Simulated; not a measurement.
Born–Oppenheimer molecular dynamics of Cl2H3NSi (7 atoms, charge 0, multiplicity 1). It starts from a relaxed structure.

The calculation used RKS PBE0-D4/6-31G.

| Item | Value |
| --- | --- |
| ensemble | NVT, Nosé–Hoover chain |
| time step | 1 fs |
| steps asked | 197 |
| set temperature | 300 K |
| thermostat | time constant 1 fs, chain length 1 |
| seed | 664402 |

Frames 2 fs apart, positions in Å, forces in eV/Å.

Velocities at 100.0 fs (Å/ps):

```
N -6.45 -0.83 -4.72
Si 0.25 -2.44 -3.74
Cl 0.89 -1.97 2.89
Cl 1.74 4.89 1.26
H -5.73 2.92 7.24
H -20.26 -33.16 0.98
H 15.80 7.12 15.49
```

```xyz
7
Properties=species:S:1:pos:R:3:forces:R:3 time_fs=100.0 energy_less_start_eV=0.314 T=409
N -0.238 1.033 -0.038 0.91 -0.21 -0.06
Si 0.223 -0.659 -0.043 -1.45 1.65 1.42
Cl 0.863 -1.101 1.930 0.29 -0.05 0.62
Cl -1.499 -1.778 -0.515 -1.06 -0.55 -0.25
H 0.132 1.718 0.620 -0.25 -0.46 -0.22
H -0.683 1.419 -0.852 -0.27 0.20 -0.03
H 1.130 -1.260 -0.906 1.83 -0.58 -1.48
7
Properties=species:S:1:pos:R:3:forces:R:3 time_fs=102.0 energy_less_start_eV=0.258 T=257
N -0.248 1.031 -0.045 1.19 -0.59 0.45
Si 0.222 -0.662 -0.049 -0.69 1.44 1.17
Cl 0.865 -1.104 1.935 0.23 -0.02 0.50
Cl -1.496 -1.770 -0.513 -1.12 -0.65 -0.33
H 0.117 1.713 0.626 -0.39 -0.51 -0.54
H -0.723 1.369 -0.853 -0.43 0.59 -0.26
H 1.187 -1.257 -0.904 1.22 -0.27 -0.99
7
Properties=species:S:1:pos:R:3:forces:R:3 time_fs=104.0 energy_less_start_eV=0.187 T=299
N -0.252 1.028 -0.050 0.40 -1.07 -0.82
Si 0.221 -0.663 -0.051 0.58 0.84 0.34
Cl 0.866 -1.107 1.940 0.18 0.00 0.40
Cl -1.496 -1.764 -0.512 -1.13 -0.71 -0.37
H 0.093 1.694 0.614 -0.06 0.23 0.08
H -0.767 1.351 -0.861 0.00 0.38 0.41
H 1.270 -1.263 -0.936 0.03 0.33 -0.04
7
Properties=species:S:1:pos:R:3:forces:R:3 time_fs=106.0 energy_less_start_eV=0.227 T=279
N -0.255 1.023 -0.057 -0.16 -1.14 -1.50
Si 0.221 -0.662 -0.054 1.50 0.43 -0.22
Cl 0.868 -1.109 1.944 0.14 0.02 0.30
Cl -1.496 -1.760 -0.511 -1.10 -0.76 -0.41
H 0.067 1.684 0.605 0.18 0.64 0.50
H -0.810 1.348 -0.854 0.29 0.15 0.74
H 1.353 -1.258 -0.969 -0.84 0.66 0.59
7
Properties=species:S:1:pos:R:3:forces:R:3 time_fs=108.0 energy_less_start_eV=0.247 T=343
N -0.259 1.013 -0.070 0.30 -0.15 -0.22
Si 0.223 -0.661 -0.056 1.95 0.22 -0.41
Cl 0.870 -1.112 1.950 0.09 0.05 0.17
Cl -1.498 -1.756 -0.511 -1.02 -0.79 -0.43
H 0.043 1.696 0.612 -0.05 -0.16 -0.13
H -0.850 1.351 -0.816 -0.01 0.14 0.18
H 1.417 -1.223 -0.985 -1.27 0.69 0.84
7
Properties=species:S:1:pos:R:3:forces:R:3 time_fs=110.0 energy_less_start_eV=0.218 T=281
N -0.262 1.003 -0.082 0.62 0.64 0.74
Si 0.227 -0.659 -0.059 1.86 0.19 -0.28
Cl 0.872 -1.115 1.956 0.05 0.07 0.06
Cl -1.501 -1.752 -0.511 -0.91 -0.79 -0.43
H 0.018 1.701 0.615 -0.08 -0.70 -0.48
H -0.889 1.359 -0.774 -0.33 0.09 -0.33
H 1.434 -1.167 -0.970 -1.20 0.49 0.73
7
Properties=species:S:1:pos:R:3:forces:R:3 time_fs=112.0 energy_less_start_eV=0.140 T=313
N -0.263 0.996 -0.092 -0.01 0.73 0.08
Si 0.233 -0.658 -0.063 1.14 0.36 0.20
Cl 0.874 -1.117 1.961 0.02 0.08 -0.03
Cl -1.504 -1.750 -0.512 -0.77 -0.76 -0.42
H -0.005 1.683 0.602 0.21 -0.25 0.06
H -0.934 1.369 -0.747 -0.02 -0.27 -0.11
H 1.407 -1.100 -0.933 -0.57 0.11 0.22
7
Properties=species:S:1:pos:R:3:forces:R:3 time_fs=114.0 energy_less_start_eV=0.157 T=236
N -0.264 0.992 -0.099 -0.58 0.53 -0.61
Si 0.240 -0.656 -0.065 -0.03 0.62 0.94
Cl 0.876 -1.119 1.966 0.01 0.09 -0.10
Cl -1.508 -1.749 -0.512 -0.62 -0.71 -0.40
H -0.018 1.660 0.594 0.43 0.33 0.61
H -0.972 1.367 -0.729 0.30 -0.50 0.12
H 1.365 -1.040 -0.894 0.48 -0.37 -0.57
7
Properties=species:S:1:pos:R:3:forces:R:3 time_fs=116.0 energy_less_start_eV=0.238 T=384
N -0.267 0.988 -0.111 -0.22 0.77 0.14
Si 0.248 -0.652 -0.066 -1.27 0.77 1.69
Cl 0.878 -1.121 1.971 0.00 0.10 -0.18
Cl -1.514 -1.749 -0.514 -0.41 -0.63 -0.36
H -0.014 1.643 0.609 0.22 0.08 0.12
H -1.008 1.343 -0.701 0.10 -0.30 -0.05
H 1.334 -0.981 -0.871 1.59 -0.79 -1.36
7
Properties=species:S:1:pos:R:3:forces:R:3 time_fs=118.0 energy_less_start_eV=0.230 T=273
N -0.272 0.986 -0.124 0.44 1.02 1.23
Si 0.256 -0.647 -0.066 -1.13 0.39 1.38
Cl 0.880 -1.123 1.977 -0.01 0.11 -0.27
Cl -1.521 -1.749 -0.516 -0.19 -0.53 -0.31
H -0.002 1.626 0.631 -0.15 -0.29 -0.66
H -1.048 1.303 -0.670 -0.27 0.04 -0.26
H 1.354 -0.940 -0.893 1.31 -0.75 -1.11
7
Properties=species:S:1:pos:R:3:forces:R:3 time_fs=120.0 energy_less_start_eV=0.168 T=294
N -0.274 0.987 -0.131 0.13 0.72 0.86
Si 0.261 -0.643 -0.064 0.02 -0.16 0.32
Cl 0.882 -1.125 1.981 -0.01 0.12 -0.32
Cl -1.526 -1.750 -0.518 -0.04 -0.44 -0.26
H 0.003 1.605 0.628 -0.15 0.12 -0.45
H -1.086 1.273 -0.653 0.00 0.06 -0.03
H 1.412 -0.934 -0.946 0.05 -0.41 -0.11
7
Properties=species:S:1:pos:R:3:forces:R:3 time_fs=122.0 energy_less_start_eV=0.225 T=264
N -0.276 0.990 -0.136 -0.54 0.05 -0.10
Si 0.266 -0.639 -0.061 0.87 -0.57 -0.54
Cl 0.884 -1.127 1.985 -0.01 0.13 -0.36
Cl -1.532 -1.751 -0.521 0.10 -0.35 -0.22
H 0.003 1.589 0.608 0.08 0.86 0.28
H -1.124 1.245 -0.638 0.43 0.01 0.24
H 1.473 -0.943 -1.004 -0.93 -0.13 0.69
```

Of the whole run (197 fs, mean temperature of the second half 301 K): The conserved energy stayed within 1.3 meV per atom of its start (net change 0.41 meV per atom), so the integration is sound. A run of 0.2 ps of so small a system gives no equilibrium averages. Limits of this set-up: no polarisation functions.

Time of the run: 9.3 min on 1 thread of Intel(R) Xeon(R) Platinum 8259CL CPU @ 2.50GHz (Skylake/Cascade Lake) (shared host), peak memory 0.13 GiB.
